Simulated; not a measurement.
Reactions of C3H2N2 (`N#CCC#N`).

Gas-phase electronic energies from the program, PBE0-D4/def2-TZVP geometries. CCSD(T)/CBS adds triple-zeta CCSD(T) − MP2 to the extrapolated MP2 energy (def2 sets, frozen cores). This one scheme is used for every species. Functionals use def2-TZVPP. For Se outer-core shells are correlated without core-valence functions, which leaves a few kJ/mol of doubt a bond. Scalar relativity is left out up to krypton. One conformer a species, not always the lowest.

```
                                              reaction  B2PLYP (kcal/mol)  CCSD(T)/CBS(def2) (kcal/mol)
                     `N#CCC#N` + H–F → `N#CCF` + `C#N`               15.4                          17.4
     `N#CCC#N` + `CC(F)(F)F` → `N#CCC(F)(F)F` + `CC#N`               -2.6                          -2.5
            `N#CCC#N` + `C[SeH]` → `C[Se]CC#N` + `C#N`                0.7                          -0.9
                 `N#CCC#N` + `CCO` → `CCOC#N` + `CC#N`                2.9                           4.8
               `N#CCC#N` + `O=CO` → `N#COC=O` + `CC#N`               17.1                          18.7
                 `N#CCC#N` + `C#C` → `C#CCC#N` + `C#N`               -0.9                          -1.2
`N#CCC#N` + `C[SiH](F)Cl` → `C[Si](F)(Cl)C#N` + `CC#N`              -20.0                         -20.3
```

Largest T1 diagnostic: 0.017, for `N#COC=O`.

Wall-clock times of runs on species here (2 to 10 atoms): PBE0-D4/def2-TZVPP single point (17 runs), 0.15 to 5.5 s each on 2 to 4 threads; PBE0-D4/def2-TZVP vibrational analysis (16 runs), 1.2 s to 1.8 min each on 2 to 4 threads, plus one NVIDIA H100 GPU for 2 of the runs. They ran on various AMD EPYC, Arm Neoverse and Intel Xeon processors (where recorded). Some hosts and some GPUs were shared with other jobs. The program was a development build.
